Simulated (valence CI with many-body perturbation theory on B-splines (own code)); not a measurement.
Values are calculated unless marked as measured or tabulated.
# Fl LXIV: what each term of the Hamiltonian does

Method: relativistic CI+MBPT: five valence electrons over a frozen Dirac-Fock core [Kr] 4d10, a basis of 7 s, 7 p, 7 d, 7 f, 4 g, 2 h functions for each j, with the one-electron correlation potential Σ1 (screened to all orders), the two-electron term Σ2, the three-electron term Σ3, Breit, model QED; selected single and double excitations, second order for the rest, scaled by the run's own slope (own B-spline code, finite nucleus).

The last digits are not significant, and no measured levels were compared; by estimate large intervals hold to a few tenths of a per cent, small ones and those within an open d or f shell to about a per cent. Among the levels kept, up to 440 cm⁻¹ of a level comes from second order outside the variational space, and about a tenth of that is noise between levels of different J, which matters for small intervals. Only levels of the ground parity were solved; by the run's estimate the other parity begins above the list, which can be wrong where configurations are misplaced. The start configuration was taken from a lighter ion of the sequence.

Each rung adds one term. CI alone is the Dirac-Coulomb CI over the frozen core; QED comes last and gives the full result, which names the levels. Energies are above (4f5/2^5) J=5/2 on the same rung, in eV.

Levels are named by their leading jj configuration (3d3/2^4 stands for four electrons in 3d with j = 3/2), which in mixed levels can hold well under half, so a name can repeat and another be missing. Letters in brackets count levels of one name in rising energy.

```tsv
Level	CI alone	Σ1	Σ2	Σ3	Breit	QED	Full
(4f5/2^4 4f7/2) J=7/2 [a]	42.383	+0.2508	+0.6467	+0.0553	-1.3357	+0.1666	42.167
(4f5/2^4 4f7/2) J=5/2 [a]	44.151	+0.2517	+0.5506	+0.0359	-1.1925	+0.1661	43.962
(4f5/2^4 4f7/2) J=3/2 [a]	45.204	+0.2524	+0.5846	+0.0421	-1.1647	+0.1664	45.085
(4f5/2^4 4f7/2) J=1/2	48.212	+0.2573	+0.5603	-0.0139	-1.2910	+0.1686	47.893
(4f5/2^4 4f7/2) J=15/2	50.145	+0.2553	+0.6742	-0.0380	-3.0789	+0.1659	48.124
(4f5/2^4 4f7/2) J=9/2 [a]	51.141	+0.2616	+0.4942	+0.0411	-1.9769	+0.1697	50.131
(4f5/2^4 4f7/2) J=11/2 [a]	53.081	+0.2614	+0.4208	+0.0551	-2.2440	+0.1686	51.743
(4f5/2^4 4f7/2) J=13/2	54.469	+0.2641	+0.3922	+0.0008	-2.6922	+0.1696	52.604
(4f5/2^4 4f7/2) J=7/2 [b]	56.715	+0.2726	+0.2355	+0.0552	-1.7322	+0.1746	55.721
(4f5/2^4 4f7/2) J=9/2 [b]	60.435	+0.2747	+0.0358	+0.0550	-1.9183	+0.1741	59.057
(4f5/2^4 4f7/2) J=5/2 [b]	62.065	+0.2705	-0.1465	+0.2013	-1.2996	+0.1703	61.261
(4f5/2^4 4f7/2) J=11/2 [b]	64.897	+0.2782	-0.1342	+0.1638	-2.1062	+0.1745	63.273
(4f5/2^4 4f7/2) J=3/2 [b]	64.993	+0.2710	-0.3767	+0.3231	-1.2870	+0.1696	64.093
(4f5/2^4 4f7/2) J=7/2 [c]	79.979	+0.2928	-0.6668	+0.2149	-1.2836	+0.1778	78.714
(4f5/2^3 4f7/2^2) J=9/2 [a]	88.913	+0.4990	+1.195	+0.0748	-2.7023	+0.3290	88.308
(4f5/2^3 4f7/2^2) J=5/2 [a]	90.652	+0.5050	+1.141	+0.0244	-2.3940	+0.3324	90.260
(4f5/2^3 4f7/2^2) J=15/2 [a]	93.164	+0.5071	+1.293	+0.0197	-4.1432	+0.3328	91.173
(4f5/2^3 4f7/2^2) J=7/2 [a]	91.788	+0.4973	+1.009	+0.0803	-2.4948	+0.3262	91.206
(4f5/2^3 4f7/2^2) J=3/2 [a]	92.471	+0.5074	+1.174	+0.0523	-2.4392	+0.3333	92.099
(4f5/2^3 4f7/2^2) J=11/2 [a]	93.555	+0.5107	+1.145	+0.0603	-3.3034	+0.3351	92.302
(4f5/2^3 4f7/2^2) J=1/2	92.602	+0.5032	+1.127	+0.0300	-2.2745	+0.3303	92.317
(4f5/2^3 4f7/2^2) J=13/2 [a]	94.982	+0.5118	+1.111	+0.0426	-3.7151	+0.3351	93.268
(4f5/2^3 4f7/2^2) J=17/2 [a]	95.876	+0.5078	+1.246	+0.0247	-4.6793	+0.3319	93.308
(4f5/2^3 4f7/2^2) J=5/2 [b]	95.606	+0.5011	+0.8679	+0.0778	-2.3887	+0.3269	94.991
(4f5/2^3 4f7/2^2) J=7/2 [b]	97.711	+0.5136	+1.034	+0.0717	-3.0015	+0.3346	96.663
(4f5/2^3 4f7/2^2) J=9/2 [b]	98.235	+0.5107	+0.8690	+0.0849	-3.0618	+0.3324	96.970
(4f5/2^3 4f7/2^2) J=21/2	101.667	+0.5126	+1.160	+0.0529	-6.0553	+0.3324	97.670
(4f5/2^3 4f7/2^2) J=15/2 [b]	100.274	+0.5144	+1.018	+0.0148	-4.3279	+0.3340	97.827
(4f5/2^3 4f7/2^2) J=19/2	101.447	+0.5156	+1.128	+0.0280	-5.4950	+0.3344	97.958
(4f5/2^3 4f7/2^2) J=3/2 [b]	98.980	+0.5084	+0.8107	+0.0664	-2.4518	+0.3304	98.244
(4f5/2^3 4f7/2^2) J=9/2 [c]	100.108	+0.5157	+0.9731	+0.0715	-3.2289	+0.3350	98.775
```

The middle columns are the shifts that each term adds.

Question: How does the ionisation energy move along the ladder, and which term matters most?

Answer: CI alone 4169.4, + Σ1 4173.3, + Σ2 4188.9, + Σ3 4189.0, + Breit 4185.9, + QED 4186.3 eV. The largest step is Σ2, 15.6 eV.

Run time: the calculation behind this took 7.3 min of wall time on one thread of Intel Xeon at 2.3 GHz. The host was shared with other jobs, which can slow a run.
